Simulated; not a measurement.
Results of a calculation; reference values are marked as such.
Ionisation of Fm2+, [Rn] 5f12, to Fm3+, [Rn] 5f11, under several functionals. Dirac Kohn-Sham, spin-unpolarised, spherical densities, finite nucleus; open shells are shared between the two j in proportion to 2j + 1; a radial shooting solver on a logarithmic mesh with Libxc functionals. Known Delta-SCF values: BLYP 26.660 eV; exchange-only PBE 25.539 eV; Wu-Cohen GGA 26.867 eV. What does LDA (Slater exchange, Perdew-Wang correlation) give, and what is its highest occupied eigenvalue?

Answer. 27.115 eV by Delta-SCF; the 5f7/2 eigenvalue is -18.897 eV. NIST: 23.2 eV (semi-empirical).

Beside tabulated values, note that spin-unpolarised runs miss the spin-polarisation part of the exchange energy of open shells.

Time and hardware: 10 timed runs behind this took 0.21 to 0.22 s of wall time each (median 0.21 s), on one thread (processor not recorded).
